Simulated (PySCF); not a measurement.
Isomers of C5H8O2SSi, mass 160.001 u with the commonest isotopes. Method used: PBE0/pcSseg-1 in PySCF (dipole) on a GFN2-xTB geometry, gas phase. One conformer each, none proved a minimum here; rigid rotors.

Problem. Order these by rotational constant B, largest first.
A. `[CH3:1][S@:2](=[O:3])[c:4]1[cH:5][o:6][c:7]([SiH3:8])[cH:9]1` with C1–S2–C4–C5 104°
B. `[CH2:1]=[C:2]([CH:3]=[O:4])[SiH2:5][O:6][C:7]([CH3:8])=[S:9]` with C1–C2–C3–O4 180°, C1–C2–Si5–O6 14°, C2–Si5–O6–C7 -75°, Si5–O6–C7–C8 -178°
C. `[O:1]=[CH:2][O:3]/[CH:4]=[C:5]1/[CH2:6][SiH2:7][CH2:8][S:9]1` with O1–C2–O3–C4 0°, C2–O3–C4–C5 -177°, C4–C5–C6–Si7 151°, C5–C6–Si7–C8 36°, C6–Si7–C8–S9 -32°, Si7–C8–S9–C5 19°

Solution. B (648.5 MHz), C (586.5 MHz), A (559.1 MHz).

Problem. Order these by rotational constant C, smallest first.
A. `[O:1]=[CH:2][O:3]/[CH:4]=[C:5]1/[CH2:6][SiH2:7][CH2:8][S:9]1` with O1–C2–O3–C4 0°, C2–O3–C4–C5 -177°, C4–C5–C6–Si7 151°, C5–C6–Si7–C8 36°, C6–Si7–C8–S9 -32°, Si7–C8–S9–C5 19°
B. `[CH2:1]=[C:2]([CH:3]=[O:4])[SiH2:5][O:6][C:7]([CH3:8])=[S:9]` with C1–C2–C3–O4 180°, C1–C2–Si5–O6 14°, C2–Si5–O6–C7 -75°, Si5–O6–C7–C8 -178°
C. `[CH3:1][S@:2](=[O:3])[c:4]1[cH:5][o:6][c:7]([SiH3:8])[cH:9]1` with C1–S2–C4–C5 104°

Solution. A (505.8 MHz), C (516.9 MHz), B (602.9 MHz).

Problem. Order these by rotational constant A, smallest first.
A. `[O:1]=[CH:2][O:3]/[CH:4]=[C:5]1/[CH2:6][SiH2:7][CH2:8][S:9]1` with O1–C2–O3–C4 0°, C2–O3–C4–C5 -177°, C4–C5–C6–Si7 151°, C5–C6–Si7–C8 36°, C6–Si7–C8–S9 -32°, Si7–C8–S9–C5 19°
B. `[CH2:1]=[C:2]([CH:3]=[O:4])[SiH2:5][O:6][C:7]([CH3:8])=[S:9]` with C1–C2–C3–O4 180°, C1–C2–Si5–O6 14°, C2–Si5–O6–C7 -75°, Si5–O6–C7–C8 -178°
C. `[CH3:1][S@:2](=[O:3])[c:4]1[cH:5][o:6][c:7]([SiH3:8])[cH:9]1` with C1–S2–C4–C5 104°

Solution. B (2399 MHz), A (3043 MHz), C (3440 MHz).

| SMILES | point group | Ia (u·Å²) | Ib (u·Å²) | Ic (u·Å²) | κ | μa (D) | μb (D) | μc (D) |
| --- | --- | --- | --- | --- | --- | --- | --- | --- |
| O=CO/C=C1/C[SiH2]CS1 | C1 | 166.07 | 861.70 | 999.14 | -0.94 | 3.45 | 0.11 | 0.12 |
| C[S@](=O)c1coc([SiH3])c1 | C1 | 146.90 | 903.98 | 977.75 | -0.97 | 1.97 | 2.97 | 0.63 |
| C=C(C=O)[SiH2]OC(C)=S | C1 | 210.63 | 779.32 | 838.31 | -0.95 | 1.05 | 0.78 | 2.94 |

Run times: 3 timed runs behind this (PBE0/pcSseg-1 NMR shielding; inputs of 17 atoms) took 49 to 54 s of wall time each, on one thread of Arm Neoverse V1 or Intel Xeon. The hosts were shared, so the times are rough.
